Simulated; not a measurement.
A nudged elastic band was laid between two geometries of H7OPSi2 (11 atoms, charge 0, multiplicity 1).

Level of theory: RKS PBE0-D4/6-31G* in the program.

```
movable images  : 5
climbing image  : yes
spring          : 5.0 eV/Å²
optimiser       : quadratic models (default)
start path      : IDPP
force threshold : 0.05 eV/Å
iteration limit : 60
end points      : relaxed
```

Initial state:

```xyz
11
Properties=species:S:1:pos:R:3
O 1.434 2.226 -1.310
P -0.067 1.524 -1.002
Si 0.627 -0.430 -0.089
Si -1.167 -1.473 0.994
H 1.412 2.589 -2.206
H -0.348 2.131 0.258
H 1.755 -0.216 0.865
H 1.118 -1.300 -1.197
H -2.277 -1.731 0.034
H -1.686 -0.604 2.089
H -0.736 -2.772 1.584
```

Final state:

```xyz
11
Properties=species:S:1:pos:R:3
O -0.907 1.509 -1.103
P 0.605 1.832 -0.417
Si 1.174 -0.315 0.077
Si -0.818 -1.294 0.806
H -1.535 2.154 -0.751
H 1.371 1.934 -1.615
H 2.196 -0.287 1.165
H 1.757 -1.069 -1.072
H -1.723 -1.566 -0.342
H -1.505 -0.376 1.759
H -0.549 -2.580 1.513
```

What changes between the two ends?

No bond is made or broken. The dihedral O1–P2–Si3–H7 goes from 43 to -157°.

Give the energies along the band, and the barrier.

It converged. The highest image is number 3 of 0 to 6, 10.0 kJ/mol above the first end and 11.2 kJ/mol above the last; the last end lies 1.2 kJ/mol below the first. A vibrational analysis at the climbing image gives one clearly imaginary mode, 75i cm⁻¹: a first-order saddle point.

```json
{"image": "0", "path coordinate (Å)": "0.00", "energy (kJ/mol)": "0.0", "dihedral O1–P2–Si3–H7 (°)": "43"}
{"image": "1", "path coordinate (Å)": "0.83", "energy (kJ/mol)": "2.1", "dihedral O1–P2–Si3–H7 (°)": "62"}
{"image": "2", "path coordinate (Å)": "1.67", "energy (kJ/mol)": "7.2", "dihedral O1–P2–Si3–H7 (°)": "85"}
{"image": "3", "path coordinate (Å)": "2.50", "energy (kJ/mol)": "10.0", "dihedral O1–P2–Si3–H7 (°)": "110"}
{"image": "4", "path coordinate (Å)": "3.76", "energy (kJ/mol)": "4.9", "dihedral O1–P2–Si3–H7 (°)": "147"}
{"image": "5", "path coordinate (Å)": "5.02", "energy (kJ/mol)": "0.5", "dihedral O1–P2–Si3–H7 (°)": "175"}
{"image": "6", "path coordinate (Å)": "6.28", "energy (kJ/mol)": "-1.2", "dihedral O1–P2–Si3–H7 (°)": "-157"}
```

What is the geometry of the highest image?


```xyz
11
Properties=species:S:1:pos:R:3:forces:R:3
O 0.652 1.888 -1.965 0.02 -0.01 -0.03
P -0.096 1.769 -0.462 -0.03 0.03 0.01
Si 0.753 -0.244 0.213 0.02 -0.01 0.00
Si -1.009 -1.611 0.912 -0.01 0.00 -0.01
H 0.002 2.237 -2.589 -0.01 -0.01 0.00
H 0.812 2.548 0.314 0.00 -0.01 0.01
H 1.721 -0.078 1.338 0.00 0.00 0.00
H 1.466 -0.848 -0.948 0.00 0.00 0.00
H -1.956 -1.843 -0.216 0.00 0.00 0.00
H -1.756 -0.943 2.016 0.00 0.00 0.00
H -0.524 -2.932 1.407 0.01 0.00 -0.01
```

What are the harmonic wavenumbers there?

75i, 96, 107, 176, 258, 316, 410, 472, 500, 527, 680, 710, 765, 796, 878, 912, 938, 939, 946, 1144, 2225, 2243, 2251, 2257, 2260, 2401, 3832 cm⁻¹.

Time of the run: 93 s on 1 thread of AMD EPYC 9R45 96-Core Processor (Zen 5) (shared host), peak memory 0.2 GiB.
